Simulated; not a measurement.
Reactions of `C[CH2][Mg][CH3]`.

Isolated molecules relaxed with PBE0-D4/def2-TZVP; ΔE leaves out vibrations. CBS: MP2 limit from def2 TZ/QZ plus the TZ coupled-cluster correction, frozen cores. This one scheme is used for every species. DFT in def2-TZVPP. B3LYP here is the variant with VWN-RPA as its local correlation; programs differ in this. Triplets are unrestricted, without spin–orbit coupling. For Br, Mg outer-core shells are correlated without core-valence functions, which leaves a few kJ/mol of doubt a bond. Scalar relativity is left out up to krypton. One conformer a species, not always the lowest.

```tsv
reaction	CCSD(T)/CBS(def2) (kJ/mol)
`C[CH2][Mg][CH3]` + `Cl[Si]1(Br)CC1` → `C[CH2][Mg][Br]` + `C[Si]1(Cl)CC1`	-148
`C[CH2][Mg][CH3]` + dimethylamine → `[CH3][Mg][N](C)C` + ethane	-83
`C[CH2][Mg][CH3]` + CH₃OH → `C[CH2][Mg][O]C` + CH₄	?
`C[CH2][Mg][CH3]` + `COB(O)O[SiH3]` → `C[O][Mg][CH3]` + `CCB(O)O[SiH3]`	?
`C[CH2][Mg][CH3]` + `F[Si@H]1O[C@@H]1Cl` → `C[CH2][Mg][Cl]` + `C[C@H]1O[Si@H]1F`	?
`C[CH2][Mg][CH3]` + `CC(O)Cl` → `[CH3][Mg][OH]` + `CCC(C)Cl`	-199
`C[CH2][Mg][CH3]` → `[CH3][MgH]` + ethylene	117
`C[CH2][Mg][CH3]` → `[CH2]` (triplet) + `C[CH2][MgH]`	471
`C[CH2][Mg][CH3]` + H₂O → `C[CH2][Mg][OH]` + CH₄	-142
`C[CH2][Mg][CH3]` + `[OH][Al-]1([Cl])[O]C(C(F)(F)F)=CC(C(F)(F)F)=[O+]1` → `[CH3][Mg-]1[O]C(C(F)(F)F)=CC(C(F)(F)F)=[O+]1` + `C[CH2][Al]([OH])[Cl]`	-53
```

Task: Fill in the missing values. (An estimate is asked.)

Result: the program gave: `C[CH2][Mg][CH3]` + CH₃OH → `C[CH2][Mg][O]C` + CH₄: -144.5 kJ/mol; `C[CH2][Mg][CH3]` + `COB(O)O[SiH3]` → `C[O][Mg][CH3]` + `CCB(O)O[SiH3]`: -45.8 kJ/mol; `C[CH2][Mg][CH3]` + `F[Si@H]1O[C@@H]1Cl` → `C[CH2][Mg][Cl]` + `C[C@H]1O[Si@H]1F`: -249.8 kJ/mol.

Largest T1 diagnostic: 0.015, for `[OH][Al-]1([Cl])[O]C(C(F)(F)F)=CC(C(F)(F)F)=[O+]1`.

Wall times of runs on species here (3 to 19 atoms): PBE0-D4/def2-TZVPP single point (28 runs), 0.2 to 22 s each on 2 to 11 threads, plus one NVIDIA H100 GPU for 4 of the runs; CCSD(T)/def2-TZVPP single point (28 runs), 0.3 s to 7.4 min each on 2 to 11 threads, plus one NVIDIA H100 GPU for 5 of the runs. They ran on various AMD EPYC, Arm Neoverse and Intel Xeon processors (where recorded). Some hosts and some GPUs were shared, and the program was a development build.
